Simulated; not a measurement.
Program: an electronic-structure code. Geometries: PBE0-D4/def2-TZVP. ΔE: electronic, gas phase. CBS: MP2 limit from def2 TZ/QZ plus the TZ coupled-cluster correction, frozen cores. This one scheme is used for every species. DFT in def2-TZVPP. B3LYP here is the variant with VWN-RPA as its local correlation; programs differ in this. One conformer a species, not always the lowest.

Reaction (ligand exchange at a B–N bond): `C=NB(C)F` + ethanol → `CCOB(C)F` + `C=N`

| level | ΔE (kJ/mol) | difference from CCSD(T)/CBS |
| --- | --- | --- |
| PBE-D4 | -56.8 | 16.1 |
| r2SCAN-D4 | -64.9 | 8.0 |
| PBE0-D4 | -61.8 | 11.1 |
| B3LYP-D4 | -64.4 | 8.5 |
| ωB97X-V | -71.0 | 1.9 |
| ωB97M-V | -70.3 | 2.6 |
| B2PLYP | -68.0 | 4.9 |
| PBE | -55.2 | 17.7 |
| r2SCAN | -64.2 | 8.7 |
| PBE0 | -60.4 | 12.5 |
| B3LYP | -62.1 | 10.8 |
| HF/def2-TZVPP | -78.3 | -5.4 |
| MP2/def2-TZVPP | -72.4 | 0.5 |
| SCS-MP2/def2-TZVPP | -74.1 | -1.2 |
| CCSD/def2-TZVPP | -75.9 | -3.0 |
| CCSD(T)/def2-TZVPP | -75.6 | -2.7 |
| HF/def2-QZVPP | -78.5 | -5.6 |
| MP2/def2-QZVPP | -70.9 | 2.0 |
| SCS-MP2/def2-QZVPP | -72.6 | 0.3 |
| HF/CBS(def2) | -78.5 | -5.6 |
| MP2/CBS(def2) | -69.7 | 3.2 |
| CCSD/CBS(def2) | -73.2 | -0.3 |
| CCSD(T)/CBS | -72.9 | 0 |

Largest T1 diagnostic among the species: 0.013.

From PBE to PBE0 (25 % exact exchange), in def2-TZVPP and without D4, ΔE moves by −5.2 kJ/mol.

CCSD(T)/CBS has its own doubt, a few kJ/mol and more with outer-core shells, so smaller differences from it don't rank the levels.

Wall-clock times of runs on species here (5 to 14 atoms): PBE-D4/def2-TZVPP single point (4 runs), 1.2 to 3.1 s each on 2 threads, plus one NVIDIA H100 GPU for one of the runs; PBE0-D4/def2-TZVP vibrational analysis (3 runs), 11 s to 2.3 min each on 2 threads. They ran on AMD EPYC 7B13 or AMD EPYC 7R13 (where recorded). Some hosts and some GPUs were shared with other jobs. The program was a development build.
